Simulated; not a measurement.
Isolated molecules relaxed with PBE0-D4/def2-TZVP; ΔE leaves out vibrations. CCSD(T)/CBS adds triple-zeta CCSD(T) − MP2 to the extrapolated MP2 energy (def2 sets, frozen cores). DFT in def2-TZVPP. B3LYP here is the variant with VWN-RPA as its local correlation; programs differ in this. For Ga outer-core shells are correlated without core-valence functions, which leaves a few kJ/mol of doubt a bond. Scalar relativity is left out up to krypton. One conformer a species, not always the lowest.

Consider the ligand exchange at a B–C bond: `BC1(O)CC1` + `[NH2][GaH2]` → `B[NH][GaH2]` + `OC1CC1`.

```
             level  ΔE (kcal/mol)
         r2SCAN-D4          -22.6
          B3LYP-D4          -26.6
              PBE0          -24.1
             B3LYP          -27.3
     HF/def2-TZVPP          -35.0
   CCSD/def2-TZVPP          -27.6
CCSD(T)/def2-TZVPP          -25.7
    MP2/def2-QZVPP          -23.7
```

(1) What does CCSD(T)/CBS give? (An estimate is asked.)

Largest T1 diagnostic among the species: 0.014.

Results:

(1) The calculation gave: -24.6 kcal/mol. The listed levels differ from it by 2.0, -2.0, 0.5, -2.7, -10.4, -3.0, -1.1, 0.9 kcal/mol.

The D4 term adds +0.7 kcal/mol with B3LYP and +0.4 kcal/mol with PBE0; it sums over pairs of atoms, weighted by their polarisabilities, and B3LYP, whose exchange is more repulsive, gets the larger term. In def2-TZVPP, CCSD(T) changes the Hartree–Fock value by +9.4 kcal/mol (the triples alone add +1.9 kcal/mol) and MP2 changes it by +10.6 kcal/mol. From PBE to PBE0 (25 % exact exchange), in def2-TZVPP and without D4, ΔE moves by −2.2 kcal/mol.

CCSD(T)/CBS has its own doubt, a few kJ/mol and more with outer-core shells, so smaller differences from it don't rank the levels.

Wall times of runs on species here (6 to 12 atoms): PBE0-D4/def2-TZVPP single point (4 runs), 0.45 to 2.8 s each on 2 to 4 threads; B3LYP-D4/def2-TZVPP single point (4 runs), 0.6 to 4.1 s each on 2 to 4 threads; CCSD(T)/def2-QZVPP single point, 34 s on 4 threads; PBE0-D4/def2-TZVP vibrational analysis (3 runs), 11 to 84 s each on 2 to 4 threads. They ran on various AMD EPYC, Arm Neoverse and Intel Xeon processors. The hosts were shared, so the times are rough. The program was a development build.
